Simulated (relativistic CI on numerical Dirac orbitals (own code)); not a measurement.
# Sensitivity of the levels of Bk³⁴⁺ to α and to the nuclear radius

Method of calculation: Dirac-Coulomb-Breit CI, separate exchange-only KLI orbitals for each configuration, derivatives by finite differences, unscaled Slater integrals, QED left out (own radial code, finite nucleus).

Configuration list (outside the closed core [Kr] 4d10 4f14): 5s²5p, 5s5p², 5s²5d, 5p³, 5s5p5d, 5s²5f, 5p5d², 5s5p5f. Levels of other configurations are missing.

With x = (α/α₀)² − 1 an excitation energy changes as ω = ω₀ + qx; K = 2q/ω₀ is the relative enhancement. Terms are leading LS components, so labels can repeat. The field-shift factor is F = δν/δ⟨r²⟩ for the transition from the lowest level.

Lowest level 5s²5p ²P°1/2.

```
        Level  ω₀ (cm⁻¹)   q (cm⁻¹)      K  F (GHz/fm²)
  5s5p² ⁴P1/2     640359     175300  0.547        -5410
 5s²5p ²P°3/2     823169   1.21e+06   2.94         -869
  5s5p² ⁴P3/2    1379892   1.37e+06   1.99        -6220
  5s5p² ²D5/2    1433501  1.375e+06   1.92        -6180
  5s5p² ²D3/2    1505829  1.365e+06   1.81        -6040
  5s5p² ²P1/2    1517715  1.353e+06   1.78        -6160
  5s²5d ²D3/2    1855487  1.261e+06   1.36         -948
  5s²5d ²D5/2    1995695  1.462e+06   1.47        -1050
   5p³ ²P°3/2    2134259  1.541e+06   1.44       -11400
  5s5p² ⁴P5/2    2243760  2.529e+06   2.25        -6820
  5s5p² ²S1/2    2339298  2.567e+06   2.19        -7020
  5s5p² ²P3/2    2359197  2.547e+06   2.16        -6920
5s5p5d ⁴F°3/2    2362001  1.427e+06   1.21        -6230
5s5p5d ⁴F°5/2    2408713  1.443e+06    1.2        -6210
5s5p5d ⁴D°1/2    2482307  1.429e+06   1.15        -6200
5s5p5d ⁴D°3/2    2487847  1.435e+06   1.15        -6250
5s5p5d ⁴P°5/2    2556985  1.581e+06   1.24        -6190
5s5p5d ⁴F°7/2    2593832  1.599e+06   1.23        -6160
5s5p5d ²F°5/2    2625468  1.601e+06   1.22        -6280
5s5p5d ²D°3/2    2635689  1.625e+06   1.23        -6560
   5p³ ⁴S°3/2    2939506  2.689e+06   1.83       -12100
   5p³ ²D°5/2    2945722  2.706e+06   1.84       -11900
   5p³ ²P°1/2    2984830  2.737e+06   1.83       -12200
```

At this charge energies of transitions that change n are usually good to better than 1 %, and those within a shell (Δn = 0) to a few per cent.
